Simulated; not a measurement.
Isoelectronic series with 47 electrons, each ion in its NIST ground configuration. Method: scalar-relativistic Kohn-Sham, BLYP, spin-polarised, spherical densities, finite nucleus; open shells are filled with parallel spins first (spin-orbit coupling, left out, can overturn this in heavy ions); Fermi nuclear charge, rms radius of each element as measured or else 0.836 A^(1/3) + 0.57 fm; computed with a radial shooting solver on a logarithmic mesh with Libxc functionals. Total energies (hartree) and mean radii <r> (bohr) (* marks an orbital that is empty in some or all of the ions):

| ion | configuration | E (hartree) | 5s down* | 5s up* | 4d down | 4d up |
|---|---|---|---|---|---|---|
| Ag | [Kr] 4d10 5s1 | -5316.51296 | 3.189 | 3.134 | 1.415 | 1.430 |
| In2+ | [Kr] 4d10 5s1 | -5881.20839 | 2.350 | 2.336 | 1.164 | 1.171 |
| Sb4+ | [Kr] 4d10 5s1 | -6478.50209 | 1.957 | 1.950 | 1.010 | 1.015 |
| I6+ | [Kr] 4d10 5s1 | -7108.57744 | 1.703 | 1.698 | 0.9008 | 0.9038 |
| Cs8+ | [Kr] 4d10 5s1 | -7771.7196 | 1.518 | 1.514 | 0.8165 | 0.8187 |
| La10+ | [Kr] 4d10 5s1 | -8468.2700 | 1.375 | 1.372 | 0.7487 | 0.7504 |
| Pr12+ | [Kr] 4d10 5s1 | -9198.6181 | 1.260 | 1.257 | 0.6925 | 0.6939 |
| Pm14+ | [Kr] 4d10 5s1 | -9963.1829 | 1.164 | 1.161 | 0.6449 | 0.6460 |
| Eu16+ | [Kr] 4d10 4f1 | -10762.8954 | 1.094 | 1.092 | 0.6093 | 0.6091 |
| Tb18+ | [Kr] 4d10 4f1 | -11598.0102 | 1.023 | 1.021 | 0.5730 | 0.5728 |
| Ho20+ | [Kr] 4d10 4f1 | -12468.8735 | 0.9606 | 0.9592 | 0.5410 | 0.5407 |
| Tm22+ | [Kr] 4d10 4f1 | -13376.1675 | 0.9055 | 0.9043 | 0.5125 | 0.5123 |
| Lu24+ | [Kr] 4d10 4f1 | -14320.4054 | 0.8563 | 0.8553 | 0.4870 | 0.4867 |
| Ta26+ | [Kr] 4d10 4f1 | -15302.4141 | 0.8120 | 0.8112 | 0.4639 | 0.4637 |
| Re28+ | [Kr] 4d10 4f1 | -16322.8022 | 0.7720 | 0.7713 | 0.4430 | 0.4428 |
| Ir30+ | [Kr] 4d10 4f1 | -17382.3497 | 0.7356 | 0.7349 | 0.4240 | 0.4238 |
| Au32+ | [Kr] 4d10 4f1 | -18481.8951 | 0.7022 | 0.7017 | 0.4065 | 0.4063 |
| Tl34+ | [Kr] 4d10 4f1 | -19622.3228 | 0.6716 | 0.6711 | 0.3904 | 0.3902 |
| Bi36+ | [Kr] 4d10 4f1 | -20804.5855 | 0.6433 | 0.6428 | 0.3756 | 0.3754 |
| At38+ | [Kr] 4d10 4f1 | -22029.7854 | 0.6170 | 0.6166 | 0.3618 | 0.3616 |
| Fr40+ | [Kr] 4d10 4f1 | -23298.6268 | 0.5926 | 0.5923 | 0.3490 | 0.3489 |
| Ac42+ | [Kr] 4d10 4f1 | -24613.1385 | 0.5698 | 0.5695 | 0.3371 | 0.3369 |
| Pa44+ | [Kr] 4d10 4f1 | -25974.0186 | 0.5485 | 0.5482 | 0.3259 | 0.3258 |

Timing: 23 timed runs behind this took 0.23 to 0.33 s of wall time each (median 0.28 s), on one thread (processor not recorded).
